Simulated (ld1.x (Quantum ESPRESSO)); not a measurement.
**Building the PAW potential for plutonium (PBEsol, scalar-relativistic).**

ld1.x (Quantum ESPRESSO) 7.5 input, shortened:

```
&input
   title='Pu', zed=94., rel=1, dft='PBESOL', iswitch=3,
   config='[Rn] 5f6 6d0 7s1 7p1'
 /
 &inputp
   pseudotype=3, lpaw=.true., tm=.true., lloc=-2, rcloc=3.65,
   nlcc=.true., new_core_ps=.true., rcore=0.85,
   which_augfun='PSQ', rmatch_augfun_nc=.true.
 /
8
6S  1  0   2.00   0.00  1.80  2.45  0.0
7S  2  0   1.00   0.00  1.80  2.45  0.0
6P  2  1   6.00   0.00  2.90  3.20  0.0
7P  3  1   1.00   0.00  2.90  3.20  0.0
6D  3  2   0.00   0.00  2.90  4.00  0.0
6D  3  2   0.00   0.15  2.90  4.00  0.0
5F  4  3   6.00   0.00  1.05  1.35  0.0
5F  4  3   0.00   3.90  1.05  1.35  0.0
 &test
   configts(1)='5f6 6s2 6p6 6d0 7s1 7p1'
 /
```

All-electron outer shells of the reference configuration (PBEsol, scalar-relativistic, ld1.x):

```json
{"shell": "5p", "level (eV)": "-224.41", "outermost node (bohr)": "0.39", "outermost maximum (bohr)": "0.67"}
{"shell": "5d", "level (eV)": "-107.43", "outermost node (bohr)": "0.41", "outermost maximum (bohr)": "0.76"}
{"shell": "6s", "level (eV)": "-50.65", "outermost node (bohr)": "0.75", "outermost maximum (bohr)": "1.29"}
{"shell": "6p", "level (eV)": "-23.98", "outermost node (bohr)": "0.85", "outermost maximum (bohr)": "1.56"}
{"shell": "7s", "level (eV)": "-4.82", "outermost node (bohr)": "1.69", "outermost maximum (bohr)": "3.38"}
{"shell": "5f", "level (eV)": "-3.51", "outermost node (bohr)": "0.42", "outermost maximum (bohr)": "0.99"}
{"shell": "6d", "level (eV)": "-2.47", "outermost node (bohr)": "1.03", "outermost maximum (bohr)": "2.38"}
{"shell": "7p", "level (eV)": "-1.68", "outermost node (bohr)": "2.17", "outermost maximum (bohr)": "5.05"}
```

(1) Does the generator finish with these settings?

Results:

(1) No. ld1.x (Quantum ESPRESSO) 7.5 stopped with "new_paw_hamiltonian: negative rho": the spherical valence density built from the smooth waves and the augmentation charge turned negative at some radius.

Timing: the run behind this lasted 0.33 s of wall time on one thread (processor not recorded).
